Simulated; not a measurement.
Reaction (ligand exchange at a Ge–C bond): `C/C(F)=[CH]/[GeH3]` + `O=C[SeH]` → `O=C[Se][GeH3]` + `C=C(C)F`

Isolated molecules relaxed with PBE0-D4/def2-TZVP; ΔE leaves out vibrations. CBS: MP2 limit from def2 TZ/QZ plus the TZ coupled-cluster correction, frozen cores. Functionals use def2-TZVPP. B3LYP here is the variant with VWN-RPA as its local correlation; programs differ in this. For Ge, Se outer-core shells are correlated without core-valence functions, which leaves a few kJ/mol of doubt a bond. Scalar relativity is left out up to krypton. One conformer a species, not always the lowest.

**Question.** Is it downhill or uphill in electronic energy at CCSD(T)/CBS, and by how much? (An estimate is asked.)

**Answer.** The program gave: Downhill: ΔE = -74.3 kJ/mol.

**Question.** What do these levels give: r2SCAN-D4, B3LYP-D4, ωB97X-V, ωB97M-V, r2SCAN, PBE0, CCSD/def2-TZVPP, CCSD(T)/def2-TZVPP, MP2/def2-QZVPP, SCS-MP2/def2-QZVPP, HF/CBS(def2), MP2/CBS(def2)? (An estimate is asked.)

**Answer.** The calculation gave: r2SCAN-D4 -74.7, B3LYP-D4 -75.7, ωB97X-V -72.2, ωB97M-V -73.7, r2SCAN -74.8, PBE0 -75.3, CCSD/def2-TZVPP -70.2, CCSD(T)/def2-TZVPP -70.3, MP2/def2-QZVPP -75.3, SCS-MP2/def2-QZVPP -73.2, HF/CBS(def2) -77.2, MP2/CBS(def2) -77.1 kJ/mol.

Largest T1 diagnostic among the species: 0.015.

In def2-TZVPP, CCSD(T) changes the Hartree–Fock value by +7.0 kJ/mol (the triples alone add −0.1 kJ/mol) and MP2 changes it by +4.2 kJ/mol.

Wall times of runs on species here (5 to 12 atoms): PBE0-D4/def2-TZVPP single point (4 runs), 1.4 to 3.9 s each; wB97X-V/def2-TZVPP single point (4 runs), 3.9 to 10 s each; MP2/def2-QZVPP single point (4 runs), 9.5 to 35 s each; CCSD(T)/def2-TZVPP single point (4 runs), 36 s to 6.5 min each. They ran on 2 to 4 threads of various Arm Neoverse processors. The hosts were shared, and the program was a development build.
